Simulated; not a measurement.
Two members of one family (Ln(CH2SiH3)3), computed with an electronic-structure code in the gas phase; def2 core potentials for Er, Tm, no spin–orbit coupling. HOMO and LUMO are taken over both spins. With an open 4f shell the SCF may have ended above the lowest state. The structures are stationary points that may keep the symmetry of their start.

First: Er(CH2SiH3)3 (quartet, charge 0, PBE-D4/def2-SVP geometry).

```xyz
22

Er   -0.048   -0.198   -0.040
C    -2.225    0.202    0.850
Si   -2.342   -1.541    1.436
H    -2.241    0.952    1.670
H    -2.984    0.468    0.084
H    -0.984   -2.169    0.940
H    -2.279   -1.790    2.919
H    -3.349   -2.453    0.789
C     1.707    0.699    1.237
Si    1.738    2.567    1.299
H     1.623    0.290    2.273
H     2.666    0.325    0.805
H     1.855    3.132   -0.101
H     0.440    3.096    1.869
H     2.852    3.195    2.110
C     0.196    0.151   -2.387
Si    0.681   -1.611   -2.632
H    -0.746    0.430   -2.906
H     0.996    0.875   -2.647
H     2.112   -1.903   -2.996
H     0.585   -2.207   -1.177
H    -0.252   -2.512   -3.394
```

```
              level  HOMO (eV)  LUMO (eV)  gap (eV)
    PBE-D4/def2-SVP      -5.36      -4.50      0.86
   PBE-D4/def2-TZVP      -5.43      -4.60      0.83
r2SCAN-D4/def2-TZVP      -5.71      -3.24      2.47
   PBE0-D4/def2-SVP      -6.62      -1.48      5.14
  PBE0-D4/def2-TZVP      -6.63      -1.52      5.11
```

Metal–donor distances: 3 × C 2.35 to 2.39 Å, 3 × Si 3.04 to 3.55 Å.

Second: Tm(CH2SiH3)3 (triplet, charge 0, PBE-D4/def2-SVP geometry).

```xyz
22

Tm   -0.037    0.150   -0.035
C     2.112   -0.308    0.859
Si    1.379   -1.394    2.156
H     2.804   -0.844    0.176
H     2.606    0.600    1.268
H    -0.164   -1.307    1.868
H     1.638   -2.873    2.054
H     1.444   -0.951    3.594
C    -0.445   -1.223   -1.945
Si    0.395   -0.572   -3.475
H    -0.073   -2.242   -1.690
H    -1.552   -1.277   -2.073
H    -0.033    0.857   -3.738
H     1.894   -0.537   -3.271
H     0.148   -1.330   -4.763
C    -0.806    2.323    0.704
Si   -2.223    1.566    1.615
H    -0.108    2.915    1.328
H    -1.109    2.914   -0.189
H    -2.209    0.075    1.156
H    -2.033    1.462    3.105
H    -3.630    1.998    1.294
```

**Question.** Estimate the same table for the second.

**Answer.** 
| level | HOMO (eV) | LUMO (eV) | gap (eV) |
| --- | --- | --- | --- |
| PBE-D4/def2-SVP | -5.12 | -4.59 | 0.53 |
| PBE-D4/def2-TZVP | -5.22 | -4.69 | 0.52 |
| r2SCAN-D4/def2-TZVP | -5.50 | -4.57 | 0.93 |
| PBE0-D4/def2-SVP | -6.35 | -2.83 | 3.52 |
| PBE0-D4/def2-TZVP | -6.38 | -2.85 | 3.53 |

Metal–donor distances: 3 × C 2.37 to 2.42 Å, 3 × Si 3.03 to 3.54 Å.

Wall time of the runs with 22 atoms in the input: PBE-D4/def2-SVP single point (2 runs), 51 to 92 s each; PBE-D4/def2-TZVP single point (2 runs), 76 s to 4.2 min each; PBE0-D4/def2-SVP single point (2 runs), 2.6 to 3.1 min each; r2SCAN-D4/def2-TZVP single point (2 runs), 4.7 to 7.6 min each; PBE0-D4/def2-TZVP single point (2 runs), 7.7 to 9 min each; PBE-D4/def2-SVP relaxation (2 runs), 6.1 to 17 min each. They ran on 4 threads of Arm Neoverse V2 or Intel Xeon at 2.5 GHz. Launch command: `dft run in.yaml --threads 4 --pin off --events-out ev --progress --plain --max-ram 6963MiB`. Each time covers all that its run computed. The hosts were shared, and the program was a development build.
